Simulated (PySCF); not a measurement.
Ranking problems on computed properties.

Each SMILES stands for a single optimised conformer of the isolated species, non-relativistic unless stated; the electronic structure was computed with PySCF and density fitting.

Dipoles, sizes and rotational constants follow the conformer. The torsions of the flexible species, by atom-mapped SMILES:
- `[CH2:1]=[CH:2][P@:3](=[O:4])([CH2:5][CH3:6])[C:7](=[CH2:8])[CH3:9]`: C1–C2–P3–O4 0°, C2–P3–C5–C6 -177°, C2–P3–C7–C8 58°
- `[CH3:1][O:2][C:3](=[O:4])[C@H:5]([F:6])[C:7]#[N:8]`: C1–O2–C3–O4 0°, O2–C3–C5–F6 29°
- `[CH:1]#[C:2][P@@:3]([CH3:4])(=[O:5])[C:6]([CH3:7])([CH3:8])[CH3:9]`: C2–P3–C6–C7 55°
- `[CH2:1]=[CH:2]/[P:3]=[C:4](/[O:5][CH3:6])[CH:7]([CH3:8])[CH3:9]`: C1–C2–P3–C4 180°, P3–C4–O5–C6 0°, P3–C4–C7–C8 119°
- `[N:1]#[C:2][C:3]([SiH3:4])([SiH3:5])[SiH2:6][O:7][CH:8]=[O:9]`: C2–C3–Si6–O7 -52°, C3–Si6–O7–C8 -63°, Si6–O7–C8–O9 2°
- `[CH:1]#[C:2][CH2:3][P:4]([CH3:5])[CH2:6][CH2:7][O:8][CH3:9]`: C2–C3–P4–C5 170°, C3–P4–C6–C7 -164°, P4–C6–C7–O8 -40°, C6–C7–O8–C9 171°
- `[CH3:1][CH2:2][S:3][C@@H:4]1[CH2:5][Si@@H:6]1[C:7]([CH3:8])=[O:9]`: C1–C2–S3–C4 -78°, C2–S3–C4–C5 -71°, C5–Si6–C7–C8 -26°

The conformers of `CCC1=C(C)CC[P@@H]1=O` and `CCP1CC[SiH2]CC1` aren't listed.

Question: Rank by HOMO–LUMO gap, highest first (PBE0/pcSseg-1 at GFN2-xTB geometries).
A. `C#C[P@@](C)(=O)C(C)(C)C`
B. `C=C[P@](=O)(CC)C(=C)C`
C. `N#CC([SiH3])([SiH3])[SiH2]OC=O`
D. `COC(=O)[C@H](F)C#N`
E. `Clc1ccncc1`
F. `C=C/P=C(/OC)C(C)C`
G. `CCC1=C(C)CC[P@@H]1=O`

Answer: C (7.96 eV), D (7.80 eV), A (7.45 eV), G (7.03 eV), B (6.78 eV), E (6.63 eV), F (4.98 eV).

Question: Rank by HOMO energy, highest first (PBE0/pcSseg-1 at GFN2-xTB geometries).
A. `C=C/P=C(/OC)C(C)C`
B. `N#CC([SiH3])([SiH3])[SiH2]OC=O`
C. `Clc1ccncc1`
D. `CCP1CC[SiH2]CC1`

Answer: A (-6.00 eV), D (-6.53 eV), C (-7.73 eV), B (-8.65 eV).

Question: Rank by dipole moment, lowest first (PBE0/pcSseg-1 at GFN2-xTB geometries).
A. `C#C[P@@](C)(=O)C(C)(C)C`
B. `[C@H]1(C[Si@@H]1C(=O)C)SCC`
C. `C=C/P=C(/OC)C(C)C`
D. `C#CCP(C)CCOC`
E. `C([P@](CC)(C(=C)C)=O)=C`
F. `Clc1ccncc1`

Answer: F (0.66 D), C (0.98 D), D (1.94 D), E (3.36 D), B (3.56 D), A (3.99 D).

By how much do the two ends of that ranking differ?

By 3.33 D, between `C#C[P@@](C)(=O)C(C)(C)C` and `Clc1ccncc1`.

Question: Rank by smallest rotational constant, highest first (GFN2-xTB).
A. `C=C[P@](=O)(CC)C(=C)C`
B. `COC(=O)[C@H](F)C#N`
C. `CO/C(=P/C=C)C(C)C`
D. `CCS[C@@H]1C[Si@@H]1C(C)=O`

Answer: B (1.304 GHz), A (0.995 GHz), C (0.726 GHz), D (0.525 GHz).

By how much do the two ends of that ranking differ?

By 0.779 GHz, between `COC(=O)[C@H](F)C#N` and `CCS[C@@H]1C[Si@@H]1C(C)=O`.

Run times: 10 timed runs behind this (PBE0/pcSseg-1 NMR shielding; inputs of 11 to 23 atoms) needed 12 s to 2.5 min of wall time each (median 55 s), on one thread of various Arm Neoverse and Intel Xeon processors (where recorded). Some hosts were shared, so the times are rough.
